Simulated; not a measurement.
Species: Zr23+. Configuration: [Ne] 3s2 3p3 4p2 (not the ground configuration).

Method: Dirac Kohn-Sham, HCTH/407, spin-unpolarised, spherical densities, point nucleus; open shells fill j = l - 1/2 first; computed with a radial shooting solver on a logarithmic mesh with Libxc functionals.

Energy parts (hartree):
part                       energy
total                 -3226.98329
kinetic                3349.08314
electron-nucleus      -7118.44691
Hartree                 622.24215
exchange-correlation    -79.86168

Orbitals (lengths in bohr, moments of r in powers of bohr; <r^-3> diverges for s and p1/2):
orbital  occ.  eigenvalue (hartree)     <r^2>  <r^-3>      <r>  small-component weight
1s1/2       2             -693.9995  0.001854       -  0.03708                2.12e-02
2s1/2       2             -129.1405   0.03031       -   0.1604                4.41e-03
2p1/2       2             -121.8910   0.02291       -   0.1369                4.39e-03
2p3/2       4             -118.6701   0.02421    2077   0.1411                4.26e-03
3s1/2       2             -46.08674    0.1843       -   0.4025                1.53e-03
3p1/2       2             -43.53609    0.1735       -   0.3878                1.49e-03
3p3/2       1             -42.80757    0.1794   476.2   0.3945                1.46e-03
3d3/2       0             -38.95622    0.1420   76.15   0.3501                1.36e-03
3d5/2       0             -38.79520    0.1435   73.13   0.3521                1.35e-03
4s1/2       0             -22.88010    0.6842       -   0.7807                7.10e-04
4p1/2       2             -21.83024    0.6841       -   0.7778                6.92e-04
4p3/2       0             -21.57546    0.7003   167.2   0.7871                6.82e-04

The highest occupied level is 4p1/2 at -594.03 eV. The configuration is held as typed, so some empty levels lie below it. Summed over all electrons, <r^2> = 2.470 bohr^2, which gives a Langevin (diamagnetic) susceptibility term of -1.96 x 10^-6 cm^3/mol. The density falls to 0.001 e/bohr^3 at r = 1.62 bohr.

The calculation behind this took 0.07 s of wall time on one thread (processor not recorded).
